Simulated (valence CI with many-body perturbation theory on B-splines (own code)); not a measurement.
**No21+: E2, M1 decay**

Level of theory: valence CI with perturbative core correlation (CI+MBPT): three valence electrons over a frozen Dirac-Fock core [Xe] 4f14 5d10, radial functions for each j: 8 s, 8 p, 9 d, 9 f, 6 g, 3 h, 2 i, with the one-electron correlation potential Σ1, the two-electron term Σ2, the three-electron term Σ3, Breit, model QED; selected CI, second order for the rest, scaled by the run's own slope (own B-spline code, finite nucleus).

No measured levels were compared; by estimate terms of the open shell hold to a few per cent of their energy, and close levels can change places; configurations with another count of f electrons can be misplaced by thousands of cm⁻¹. Core correlation moves these levels by up to 12000 cm⁻¹, and in measured spectra 5 to 20 % of such shifts remained as error; rates that hang on mixing are uncertain with them.

Lines 1 to 24 of 24 in falling wavelength, among levels below 341030 cm⁻¹, chosen from the decays that carry over 1 % of a level's rate. Wavelengths and rates use the calculated energies, so an error of 3000 cm⁻¹ moves a line at 869.6 nm by 26 % and its rate by three times that or more. Electric multipoles are in the length gauge, E1 and E2 with the static RPA response of the core. S is in atomic units (e²a₀⁴ for E2 and M2, e²a₀⁶ for E3), for M1 in squared Bohr magnetons. Weak lines are less certain than strong ones. Lines between different terms over intervals too small for the method are left out, as are lines whose strength nearly cancels. The highest levels of a list are the least certain.

Levels are named by their leading jj configuration (3d3/2^4 stands for four electrons in 3d with j = 3/2), which in mixed levels can hold well under half, so a name can repeat and another be missing. Letters in brackets count levels of one name in rising energy.

```tsv
λ vac (nm)	Upper	Lower	Type	A (s⁻¹)	S (a.u.)
869.6	(5f5/2 5f7/2 6s) J=11/2 [b]	(5f5/2 5f7/2 6s) J=13/2	M1	6.77e+00	1.98e+00
643.2	(5f7/2^2 6s) J=13/2	(5f5/2 5f7/2 6s) J=11/2 [b]	M1	1.34e+01	1.85e+00
571.1	(5f5/2 5f7/2 6s) J=11/2 [b]	(5f5/2 5f7/2 6s) J=9/2 [b]	M1	2.24e+01	1.85e+00
557.9	(5f5/2 5f7/2 6s) J=13/2	(5f5/2 5f7/2 6s) J=11/2 [a]	M1	1.35e+02	1.21e+01
466.4	(5f5/2 5f7/2^2) J=17/2	(5f5/2 5f7/2^2) J=15/2	M1	6.58e+01	4.45e+00
464.6	(5f7/2^2 6s) J=11/2	(5f5/2 5f7/2 6s) J=11/2 [b]	M1	6.97e+01	3.11e+00
406.3	(5f5/2 5f7/2 6s) J=11/2 [a]	(5f5/2^2 6s) J=9/2	M1	4.62e+02	1.38e+01
388.0	(5f5/2 5f7/2 6s) J=11/2 [b]	(5f5/2 5f7/2 6s) J=9/2 [a]	M1	3.69e+01	9.60e-01
369.7	(5f7/2^2 6s) J=13/2	(5f5/2 5f7/2 6s) J=13/2	M1	1.04e+02	2.74e+00
342.4	(5f5/2^2 6s) J=1/2	(5f5/2^2 6s) J=5/2	E2	2.59e-01	2.18e-01
324.0	(5f5/2 5f7/2 6s) J=1/2	(5f5/2^2 6s) J=1/2	M1	1.65e+02	4.17e-01
311.7	(5f7/2 6s^2) J=7/2	(5f5/2 6s^2) J=5/2	M1	3.82e+02	3.44e+00
302.1	(5f5/2 5f7/2^2) J=15/2	(5f5/2^2 5f7/2) J=13/2	M1	3.03e+02	4.95e+00
287.2	(5f5/2^2 6s) J=1/2	(5f5/2^2 6s) J=3/2	M1	2.47e+00	4.34e-03
287.2	(5f5/2^2 6s) J=1/2	(5f5/2^2 6s) J=3/2	E2	5.62e-01	1.96e-01
256.2	(5f7/2^2 6s) J=11/2	(5f5/2 5f7/2 6s) J=9/2 [b]	M1	3.03e+02	2.27e+00
229.5	(5f5/2 5f7/2^2) J=17/2	(5f5/2^2 5f7/2) J=15/2	M1	2.30e+02	1.85e+00
222.4	(5f7/2^2 6s) J=13/2	(5f5/2 5f7/2 6s) J=11/2 [a]	M1	4.58e+02	2.61e+00
211.4	(5f7/2^2 6s) J=11/2	(5f5/2 5f7/2 6s) J=9/2 [a]	M1	3.97e+02	1.67e+00
196.3	(5f7/2^2 6s) J=11/2	(5f5/2 5f7/2 6s) J=11/2 [a]	M1	4.41e+01	1.48e-01
185.1	(5f5/2 5f7/2 6s) J=11/2 [b]	(5f5/2^2 6s) J=9/2	M1	1.46e+01	4.13e-02
152.2	(5f5/2 5f7/2 6s) J=1/2	(5f5/2^2 6s) J=3/2	M1	6.76e+01	1.77e-02
132.3	(5f7/2^2 6s) J=11/2	(5f5/2^2 6s) J=9/2	M1	2.70e+01	2.78e-02
62.94	(6s^2 6p1/2) J=1/2	(5f5/2 6s^2) J=5/2	E2	2.57e+03	4.54e-01
```

Time and hardware: the calculation behind this took 2.8 min (wall time) on one thread of Intel Xeon at 2.3 GHz. The host was shared, so the time is rough.
